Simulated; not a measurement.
Task: Cf2+, configuration [Rn] 5f10. Calculated with a radial shooting solver on a logarithmic mesh with Libxc functionals: Dirac Kohn-Sham, PBEsol, spin-unpolarised, spherical densities, finite nucleus; open shells fill j = l - 1/2 first; Fermi nuclear charge, rms radius 5.84 fm (estimated from 0.836 A^(1/3) + 0.57 fm). Some entries of the table are withheld. Estimate them.

| orbital | occ. | eigenvalue (eV) | <r^2> (bohr^2) | <1/r> (bohr^-1) |
|---|---|---|---|---|
| 1s1/2 | 2 | -135078.7 | 0.0002183 | 137.7 |
| 2s1/2 | 2 | (1) | 0.003179 | 35.36 |
| 2p1/2 | 2 | -25033.99 | 0.002153 | 35.40 |
| 2p3/2 | 4 | -19770.86 | 0.003310 | 24.53 |
| 3s1/2 | 2 | -6668.137 | 0.02062 | (2) |
| 3p1/2 | 2 | -6280.315 | 0.01836 | 12.69 |
| 3p3/2 | 4 | -5047.722 | 0.02441 | 9.807 |
| 3d3/2 | 4 | -4432.847 | 0.01816 | 9.712 |
| 3d5/2 | 6 | -4192.275 | 0.01975 | 9.170 |
| 4s1/2 | 2 | -1768.659 | 0.09434 | 5.480 |
| 4p1/2 | 2 | -1588.791 | 0.09321 | (3) |
| 4p3/2 | 4 | -1257.216 | 0.1193 | (4) |
| 4d3/2 | 4 | -971.4734 | 0.1167 | 4.212 |
| 4d5/2 | 6 | -911.9474 | 0.1247 | 4.021 |
| 4f5/2 | 6 | -535.3548 | (5) | 3.778 |
| 4f7/2 | 8 | -519.0403 | (6) | 3.706 |
| 5s1/2 | 2 | -412.9821 | 0.3896 | 2.479 |
| 5p1/2 | 2 | -339.4789 | 0.4166 | 2.369 |
| 5p3/2 | 4 | -255.0758 | 0.5343 | 1.990 |
| 5d3/2 | 4 | -147.1692 | 0.6537 | 1.770 |
| 5d5/2 | 6 | -134.6387 | 0.7031 | 1.694 |
| 6s1/2 | 2 | -70.0199 | (7) | 1.029 |
| 6p1/2 | 2 | -48.4199 | 2.392 | 0.9105 |
| 6p3/2 | 4 | -35.4272 | 3.345 | 0.7474 |
| 5f5/2 | 6 | -18.8978 | 1.684 | 1.155 |
| 5f7/2 | 4 | -17.2772 | 1.825 | 1.117 |

Result: 
(1) 2s1/2 eigenvalue (eV): -25864.70
(2) 3s1/2 <1/r> (bohr^-1): 12.77
(3) 4p1/2 <1/r> (bohr^-1): 5.376
(4) 4p3/2 <1/r> (bohr^-1): 4.386
(5) 4f5/2 <r^2> (bohr^2): 0.1142
(6) 4f7/2 <r^2> (bohr^2): 0.1180
(7) 6s1/2 <r^2> (bohr^2): 1.910

Time and hardware: the run behind this took 0.2 s of wall time on one thread (processor not recorded).
